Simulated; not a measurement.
Values are calculated unless marked as measured or tabulated.
Task: The mean radii <r> (bohr) of the occupied orbitals of an atom or ion are listed with their occupations. Level of theory: Dirac Kohn-Sham, relativistic LDA (MacDonald-Vosko exchange, VWN5 correlation), spin-unpolarised, spherical densities, finite nucleus; Fermi nuclear charge, rms radius of each element as measured or else 0.836 A^(1/3) + 0.57 fm (a radial shooting solver on a logarithmic mesh with Libxc functionals).

orbital  occ.      <r>
1s1/2       2  0.01208
2s1/2       2  0.04975
2p1/2       2  0.03974
2p3/2       4  0.05106
3s1/2       2   0.1299
3p1/2       2   0.1213
3p3/2       4   0.1415
3d3/2       4   0.1213
3d5/2       6   0.1271
4s1/2       2   0.2795
4p1/2       2   0.2761
4p3/2       4   0.3142
4d3/2       4   0.3071
4d5/2       6   0.3179
4f5/2       6   0.2989
4f7/2       8   0.3040
5s1/2       2   0.5531
5p1/2       2   0.5650
5p3/2       4   0.6307
5d3/2       4   0.6625
5d5/2       4   0.6805

Name the element and its charge. Open shells, if any, fill j = l - 1/2 first.

Result: Z = 100, fermium, charge +24: Fm24+ in [Xe] 4f14 5d8. The 1s radius gives Z: for a bare nucleus <r> = (2 gamma + 1)/(2Z) with gamma = sqrt(1 - (Z/c)^2), 0.01184 bohr for Z = 100, and screening makes it slightly larger (0.01208 here). The occupations add up to 76, and the charge is Z minus that.

Time and hardware: the run behind this took 0.15 s of wall time on one thread (processor not recorded).
